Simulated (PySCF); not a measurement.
Input for PySCF:
```python
from pyscf import gto, scf

mol = gto.M(
    atom='''
B    -1.23168269   -0.14355173   -0.44830487
H    -1.75682116   -0.54712582    0.58014082
H    -1.61456931    0.98335581   -0.71417730
H    -1.47745118   -0.89102625   -1.38148987
O     1.10898769    0.14207530    0.67742759
C     0.35589228    0.00599207   -0.27706167
''',
    basis='6-311g**',
    charge=-1,
    spin=1,
    verbose=3,
)

mf = scf.UHF(mol)
mf.kernel()
```

What does this run give for the total energy, number of basis functions, <S^2>, Mulliken (on the basis functions themselves) charges in atom order, nuclear repulsion energy, HOMO energy?


```
Property                                                                                                              Result
------------------------------------------------------------------  --------------------------------------------------------
total energy                                                                                                  -139.155035 Ha
number of basis functions                                                                                                 72
<S^2>                                                                                                                  0.761
Mulliken (on the basis functions themselves) charges in atom order  B1 0.02, H2 -0.20, H3 -0.19, H4 -0.21, O5 -0.49, C6 0.07
nuclear repulsion energy                                                                                          54.1834 Eh
HOMO energy                                                                                                         -2.76 eV
```

These values belong to the state on which the SCF converged, which isn't shown to be the lowest.
